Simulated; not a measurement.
All-electron atom: the radon ion Rn2+ in [Hg] 6p4.

Method: scalar-relativistic Kohn-Sham, B86b exchange with PBE correlation, spin-unpolarised, spherical densities, finite nucleus; Fermi nuclear charge, rms radius 5.6915 fm; computed with a radial shooting solver on a logarithmic mesh with Libxc functionals.

Energy parts (hartree):
| part | energy |
|---|---|
| total | -23547.7546 |
| kinetic | 26982.7552 |
| electron-nucleus | -58999.8345 |
| Hartree | 8889.6664 |
| exchange-correlation | -420.3417 |

Orbitals (lengths in bohr, moments of r in powers of bohr; r(90%) holds 90 % of the orbital's charge):
orbital  occ.  eigenvalue (hartree)  r(90%)   <1/r>      <r>
1s          2             -3622.735  0.0277   109.2  0.01504
2s          2             -660.3608  0.0985   25.70  0.06326
2p          6             -560.3103  0.0947   22.18  0.05800
3s          2             -162.5197   0.239   9.516   0.1632
3p          6             -134.2124   0.248   8.506   0.1660
3d         10             -107.0259   0.233   7.949   0.1506
4s          2             -39.30610   0.510   4.123   0.3567
4p          6             -30.03324   0.552   3.680   0.3816
4d         10             -19.82520   0.592   3.318   0.3987
4f         14              -8.70052   0.639   2.951   0.4071
5s          2              -8.13612    1.09   1.790   0.7689
5p          6              -5.42922    1.25   1.544   0.8702
5d         10              -2.42907    1.58   1.224    1.072
6s          2              -1.48894    2.58  0.7166    1.807
6p          4              -0.91794    3.25  0.5662    2.245
6d          0              -0.39201    5.15  0.3586    3.484
7s          0              -0.42820    5.93  0.3022    4.192

The highest occupied level is 6p at -24.978 eV. Summed over all electrons, <r^2> = 55.94 bohr^2, which gives a Langevin (diamagnetic) susceptibility term of -44.3 x 10^-6 cm^3/mol. The density falls to 0.001 e/bohr^3 at r = 4.01 bohr. The electron density at the nucleus is 4.095e+06 e/bohr^3 (large components only). For comparison, the ionisation energy in NIST's Atomic Spectra Database is 29 eV (semi-empirical). In exact Kohn-Sham theory the highest level is minus the ionisation energy, but local and semilocal functionals leave it too shallow, through self-interaction and a potential that decays too fast; potentials with the right tail come closer.

Beside tabulated values, note that spin-unpolarised runs miss the spin-polarisation part of the exchange energy of open shells, and scalar-relativistic runs lack spin-orbit coupling.

The calculation behind this needed 0.16 s on one thread (processor not recorded).
